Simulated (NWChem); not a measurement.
System: AlH₃OF₂; SMILES of its parts O.[F][AlH][F]

Parts of the log:

```
             Northwest Computational Chemistry Package (NWChem) 7.3.0
             --------------------------------------------------------

 CS  symmetry detected

                             Geometry "geometry" -> ""
                             -------------------------

 Output coordinates in angstroms (scale by  1.889725989 to convert to a.u.)

  No.       Tag          Charge          X              Y              Z
 ---- ---------------- ---------- -------------- -------------- --------------
    1 Al                  13.0000    -0.33911850    -0.49287825     0.00000000
    2 H                    1.0000    -0.49706481    -2.06582474     0.00000000
    3 F                    9.0000    -0.61919627     0.37871032     1.42883700
    4 F                    9.0000    -0.61919627     0.37871032    -1.42883700
    5 O                    8.0000     1.59689702     0.04675614     0.00000000
    6 H                    1.0000     1.63798097     0.64120356     0.78154300
    7 H                    1.0000     1.63798097     0.64120356    -0.78154300

 Effective nuclear repulsion energy (a.u.)     175.1602351343

      Symmetry information
      --------------------

 Group name             Cs
 Group number              2
 Group order               2
 No. of unique centers     5

                                 NWChem DFT Module
                                 -----------------

 Summary of "ao basis" -> "ao basis" (spherical)
 ------------------------------------------------------------------------------
       Tag                 Description            Shells   Functions and Types
 ---------------- ------------------------------  ------  ---------------------
 Al                         6-31+g*                 10       22   5s4p1d
 H                          6-31+g*                  2        2   2s
 F                          6-31+g*                  8       18   4s3p1d
 O                          6-31+g*                  8       18   4s3p1d

      Symmetry analysis of basis
      --------------------------

        a'         51
        a"         31

            General Information
            -------------------
          SCF calculation type: DFT
          Wavefunction type:  closed shell.
          No. of atoms     :     7
          No. of electrons :    42
           Alpha electrons :    21
            Beta electrons :    21
          Charge           :     0
          Spin multiplicity:     1
          Use of symmetry is: on ; symmetry adaption is: on
          Maximum number of iterations: 150
          AO basis - number of functions:    82
                     number of shells:    40
          Convergence on energy requested:  1.00D-06
          Convergence on density requested:  1.00D-05
          Convergence on gradient requested:  5.00D-04

              XC Information
              --------------
                  TPSS metaGGA Exchange Functional  1.000
             TPSS03 metaGGA Correlation Functional  1.000

             Grid Information
             ----------------
          Grid used for XC integration:  medium
          Radial quadrature: Mura-Knowles
          Angular quadrature: Lebedev.
          Tag              B.-S. Rad. Rad. Pts. Rad. Cut. Ang. Pts.
          ---              ---------- --------- --------- ---------
          Al                  1.25       88          10.0       590
          H                   0.35       45          10.0       434
          F                   0.50       49          10.0       434
          O                   0.60       49          11.0       434
          Grid pruning is: on
          Number of quadrature shells:   276
          Spatial weights used:  Erf1

      Superposition of Atomic Density Guess
      -------------------------------------

 Sum of atomic energies:        -516.86680119

      Non-variational initial energy
      ------------------------------

 Total energy =    -517.337020
 1-e energy   =   -1067.470206
 2-e energy   =     374.972951
 HOMO         =      -0.441241
 LUMO         =      -0.003862

      Symmetry analysis of molecular orbitals - initial
      -------------------------------------------------

  Numbering of irreducible representations:

     1 a'          2 a"

  Orbital symmetries:

     1 a'          2 a'          3 a"          4 a'          5 a'
     6 a"          7 a'          8 a'          9 a'         10 a"
    11 a'         12 a'         13 a"         14 a"         15 a'
    16 a'         17 a"         18 a"         19 a'         20 a'
    21 a'         22 a'         23 a'         24 a"         25 a'
    26 a'         27 a'         28 a"         29 a'         30 a"
    31 a'

     ---------------------------------------------
      Total Density - Mulliken Population Analysis
     ---------------------------------------------

    Atom       Charge   Shell Charges
 -----------   ------   -------------------------------------------------------
    1 Al  13    11.91   2.00  2.00  5.97  0.66  0.63  0.30  0.16  0.02  0.00  0.16
    2 H    1     1.07   0.44  0.62
    3 F    9     9.64   2.00  0.96  3.53  1.05  2.15 -0.11  0.07  0.00
    4 F    9     9.64   2.00  0.96  3.53  1.05  2.15 -0.11  0.07  0.00
    5 O    8     9.00   2.00  0.91  3.03  0.94  2.03 -0.02  0.10  0.01
    6 H    1     0.37   0.34  0.03
    7 H    1     0.37   0.34  0.03

   convergence    iter        energy       DeltaE   RMS-Dens  Diis-err
 ---------------- ----- ----------------- --------- --------- ---------
 d= 0,ls=0.0,diis     1   -519.2193035521 -6.94D+02  2.31D-02  1.07D+00
 d= 0,ls=0.0,diis     2   -518.8945496520  3.25D-01  1.39D-02  5.23D+00
 d= 0,ls=0.0,diis     3   -519.3428082778 -4.48D-01  2.00D-03  2.51D-02
 d= 0,ls=0.0,diis     4   -519.3431185121 -3.10D-04  8.75D-04  2.26D-02
 d= 0,ls=0.0,diis     5   -519.3451543609 -2.04D-03  1.65D-04  5.04D-04
  Resetting Diis
 d= 0,ls=0.0,diis     6   -519.3452031476 -4.88D-05  9.43D-06  3.66D-07
 d= 0,ls=0.0,diis     7   -519.3452031883 -4.07D-08  2.55D-06  1.59D-08

         Total DFT energy =     -519.345203188281
      One electron energy =    -1070.801527719348
           Coulomb energy =      425.696935042180
    Exchange-Corr. energy =      -49.400845645378
 Nuclear repulsion energy =      175.160235134266

 Numeric. integr. density =       41.999995257401

                  Occupations of the irreducible representations
                  ----------------------------------------------

                     irrep           alpha         beta
                     --------     --------     --------
                     a'               14.0         14.0
                     a"                7.0          7.0

                       DFT Final Molecular Orbital Analysis
                       ------------------------------------

 Vector   19  Occ=2.000000D+00  E=-3.338618D-01  Symmetry=a'
              MO Center= -2.2D-01,  2.7D-01,  1.3D-13, r^2= 3.1D+00
   Bfn.  Coefficient  Atom+Function         Bfn.  Coefficient  Atom+Function
  ----- ------------  ---------------      ----- ------------  ---------------
    27      0.402480  3 F  px                45      0.402480  4 F  px
    63      0.289663  5 O  px                31      0.263167  3 F  px
    49      0.263167  4 F  px                67      0.207126  5 O  px
    64     -0.089330  5 O  py                29     -0.076275  3 F  pz
    47      0.076275  4 F  pz                 7      0.068936  1 Al px

 Vector   20  Occ=2.000000D+00  E=-3.269335D-01  Symmetry=a"
              MO Center= -6.0D-01,  3.4D-01,  6.5D-14, r^2= 2.6D+00
   Bfn.  Coefficient  Atom+Function         Bfn.  Coefficient  Atom+Function
  ----- ------------  ---------------      ----- ------------  ---------------
    28      0.323186  3 F  py                46     -0.323186  4 F  py
    29     -0.320287  3 F  pz                47     -0.320287  4 F  pz
    32      0.216769  3 F  py                50     -0.216769  4 F  py
    33     -0.206952  3 F  pz                51     -0.206952  4 F  pz
    27     -0.087789  3 F  px                45      0.087789  4 F  px

 Vector   21  Occ=2.000000D+00  E=-2.937568D-01  Symmetry=a'
              MO Center= -4.5D-01, -1.3D+00,  9.1D-15, r^2= 2.3D+00
   Bfn.  Coefficient  Atom+Function         Bfn.  Coefficient  Atom+Function
  ----- ------------  ---------------      ----- ------------  ---------------
    24      0.338351  2 H  s                 23      0.289917  2 H  s
     8     -0.278382  1 Al py                28      0.221127  3 F  py
    46      0.221127  4 F  py                 6      0.193031  1 Al s
    32      0.136551  3 F  py                50      0.136551  4 F  py
     4      0.116999  1 Al py                 2     -0.097188  1 Al s

 Vector   22  Occ=0.000000D+00  E=-5.478632D-02  Symmetry=a'
              MO Center=  1.4D+00,  7.2D-01,  4.9D-15, r^2= 5.9D+00
   Bfn.  Coefficient  Atom+Function         Bfn.  Coefficient  Atom+Function
  ----- ------------  ---------------      ----- ------------  ---------------
    14      1.235685  1 Al s                 10     -1.054502  1 Al s
    66     -0.620221  5 O  s                 15      0.546011  1 Al px
    16      0.524986  1 Al py                12     -0.399322  1 Al py
    80      0.349022  6 H  s                 82      0.349022  7 H  s
    11     -0.239202  1 Al px                68     -0.218368  5 O  py

 Vector   23  Occ=0.000000D+00  E=-5.403396D-03  Symmetry=a'
              MO Center= -1.3D+00, -4.5D-01, -2.2D-14, r^2= 6.3D+00
   Bfn.  Coefficient  Atom+Function         Bfn.  Coefficient  Atom+Function
  ----- ------------  ---------------      ----- ------------  ---------------
    70     -0.685368  5 O  s                 11      0.659781  1 Al px
    10      0.575255  1 Al s                 14     -0.511001  1 Al s
    16     -0.420612  1 Al py                15      0.401978  1 Al px
     7      0.379596  1 Al px                12      0.254234  1 Al py
    71      0.204473  5 O  px                24      0.198868  2 H  s

 Vector   24  Occ=0.000000D+00  E= 8.400168D-03  Symmetry=a"
              MO Center=  3.5D-02, -6.3D-01,  1.3D-14, r^2= 1.1D+01
   Bfn.  Coefficient  Atom+Function         Bfn.  Coefficient  Atom+Function
  ----- ------------  ---------------      ----- ------------  ---------------
    17      1.143835  1 Al pz                 9      0.225137  1 Al pz
    69     -0.188237  5 O  pz                34     -0.175754  3 F  s
    52      0.175754  4 F  s                 65     -0.171236  5 O  pz
    80      0.138922  6 H  s                 82     -0.138922  7 H  s
    13     -0.126661  1 Al pz                30     -0.117761  3 F  s

     ---------------------------------------------
      Total Density - Mulliken Population Analysis
     ---------------------------------------------

    Atom       Charge   Shell Charges
 -----------   ------   -------------------------------------------------------
    1 Al  13    12.29   2.00  2.00  5.96  0.68  1.01  0.17  0.12  0.05  0.02  0.29
    2 H    1     1.12   0.49  0.63
    3 F    9     9.42   2.00  0.93  3.30  1.07  2.02 -0.11  0.21  0.01
    4 F    9     9.42   2.00  0.93  3.30  1.07  2.02 -0.11  0.21  0.01
    5 O    8     8.83   2.00  0.90  2.94  1.00  1.86 -0.02  0.13  0.02
    6 H    1     0.46   0.45  0.01
    7 H    1     0.46   0.45  0.01

     -------------------------------------------
      Total Density - Lowdin Population Analysis
     -------------------------------------------

    Atom       Charge   Shell Charges
 -----------   ------   -------------------------------------------------------
    1 Al  13    12.25   2.00  1.95  5.88  0.36  0.95  0.16  0.24  0.10  0.08  0.53
    2 H    1     1.01   0.47  0.55
    3 F    9     9.49   1.99  0.91  3.15  0.76  2.03  0.16  0.48  0.01
    4 F    9     9.49   1.99  0.91  3.15  0.76  2.03  0.16  0.48  0.01
    5 O    8     8.61   1.99  0.86  2.78  0.66  1.81  0.12  0.36  0.03
    6 H    1     0.57   0.41  0.16
    7 H    1     0.57   0.41  0.16

     Multipole analysis of the density
     ---------------------------------

     L   x y z        total         alpha         beta         nuclear
     -   - - -        -----         -----         ----         -------
     0   0 0 0     -0.000000    -21.000000    -21.000000     42.000000

     1   1 0 0      1.383330      0.691665      0.691665      0.000000
     1   0 1 0      0.427371      0.213685      0.213685      0.000000
     1   0 0 1     -0.000000     -0.000000     -0.000000      0.000000

     2   2 0 0    -18.541950    -70.711078    -70.711078    122.880207
     2   1 1 0      3.454837     -1.266331     -1.266331      5.987499
     2   1 0 1     -0.000000     -0.000000     -0.000000      0.000000
     2   0 2 0    -22.562652    -30.649116    -30.649116     38.735580
     2   0 1 1      0.000000      0.000000      0.000000      0.000000
     2   0 0 2    -24.902969    -80.248091    -80.248091    135.593212
```

Level: TPSS/6-31+G* (spherical d). Coordinates come from a PBE-D3(BJ)/def2-SVP optimisation.

Task: Reconstruct the input file.

Result: One answer among several that fit: the input that was run:
```
start job
memory heap 200 mb stack 900 mb global 1100 mb
geometry units angstroms noautoz
  Al    -0.242658    -0.503040     0.000000
  H     -0.488271    -2.064700     0.000000
  F     -0.473584     0.382840    -1.428837
  F     -0.473584     0.382840     1.428837
  O      1.720492    -0.072455     0.000000
  H      1.794736     0.518767    -0.781543
  H      1.794736     0.518767     0.781543
end
basis spherical
  * library 6-31+g*
end
dft
  xc xtpss03 ctpss03
  iterations 150
  mulliken
end
task dft energy
```
